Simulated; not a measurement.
Results of a calculation; reference values are marked as such.
All-electron atom: Es in [Rn] 5f10 6d0.5 7s2 7p0.5 (fractional occupations, a model configuration).

Code: a radial shooting solver on a logarithmic mesh with Libxc functionals. Model: scalar-relativistic Kohn-Sham, LDA (Slater exchange, Perdew-Wang correlation), spin-unpolarised, spherical densities, point nucleus.

Energy parts (hartree):
| part | energy |
|---|---|
| total | -33814.4126 |
| kinetic | 41296.7552 |
| electron-nucleus | -87015.9394 |
| Hartree | 12428.7445 |
| exchange-correlation | -523.9729 |

Orbitals (lengths in bohr, moments of r in powers of bohr):
orbital  occ.  eigenvalue (hartree)      <r>
1s          2             -5118.481  0.01217
2s          2             -985.1703  0.05107
2p          6             -793.9039  0.04874
3s          2             -254.5835   0.1321
3p          6             -202.4574   0.1382
3d         10             -162.6326   0.1262
4s          2             -67.68566   0.2839
4p          6             -50.73398   0.3095
4d         10             -35.57882   0.3199
4f         14             -20.14265   0.3101
5s          2             -15.68917   0.5766
5p          6             -10.25371   0.6543
5d         10              -5.07978   0.7562
5f         10              -0.38467    1.108
6s          2              -2.34450    1.262
6p          6              -1.07070    1.598
6d        0.5              -0.10190    2.988
7s          2              -0.20846    3.553
7p        0.5              -0.05926    5.539

The highest occupied level is 7p at -1.612 eV. Summed over all electrons, <r^2> = 101.7 bohr^2, which gives a Langevin (diamagnetic) susceptibility term of -80.6 x 10^-6 cm^3/mol.

The run behind this took 0.29 s (wall time) on one thread (processor not recorded).
